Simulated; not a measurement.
Results of a calculation; reference values are marked as such.
Task: Rn2+, 84 electrons, occupied as [Xe] 4f14 5d9 6s2 6p4 6d1 (not the ground configuration). Level of theory: scalar-relativistic Kohn-Sham, PBEsol, spin-polarised, spherical densities, point nucleus; open shells are filled with parallel spins first (spin-orbit coupling, left out, can overturn this in heavy ions) (a radial shooting solver on a logarithmic mesh with Libxc functionals). Some entries of the table are withheld. Estimate them.

orbital,occ.,eigenvalue (hartree),r(max) (bohr)
1s up,1,-3625.342,0.009118
1s down,1,-3625.339,0.009118
2s up,1,-661.0935,0.05340
2s down,1,-661.0866,0.05340
2p up,3,-560.5654,0.04491
2p down,3,-560.5588,0.04491
3s up,1,-162.9703,0.1507
3s down,1,-162.9662,0.1507
3p up,3,-134.5597,0.1519
3p down,3,-134.5552,0.1519
3d up,5,-107.3966,0.1239
3d down,5,-107.3906,0.1239
4s up,1,-39.68491,0.3374
4s down,1,-39.67702,0.3374
4p up,3,-30.38550,0.3577
4p down,3,-30.37772,0.3577
4d up,5,-20.19095,0.3622
4d down,5,-20.18198,0.3622
4f up,7,-9.07634,0.3205
4f down,7,-9.06609,0.3205
5s up,1,-8.50273,0.7187
5s down,1,-8.46797,0.7183
5p up,3,-5.77044,0.7989
5p down,3,-5.73192,0.7985
5d up,5,-2.73726,0.9284
5d down,4,-2.69326,0.9277
6s up,1,-1.68855,1.599
6s down,1,-1.61925,1.589
6p up,3,-1.07281,1.919
6p down,1,-0.99546,1.908
7s up,0,(1),(2)
6d up,1,(3),2.729
7s down,0,(4),(5)
6d down,0,(6),2.795
5f up,0,-0.35228,1.661
7p up,0,-0.34003,4.608
5f down,0,-0.28636,1.611

Result: 
(1) 7s up eigenvalue (hartree): -0.48698
(2) 7s up r(max) (bohr): 3.652
(3) 6d up eigenvalue (hartree): -0.47660
(4) 7s down eigenvalue (hartree): -0.43908
(5) 7s down r(max) (bohr): 3.732
(6) 6d down eigenvalue (hartree): -0.41086

The run behind this took 0.4 s on one thread (processor not recorded).
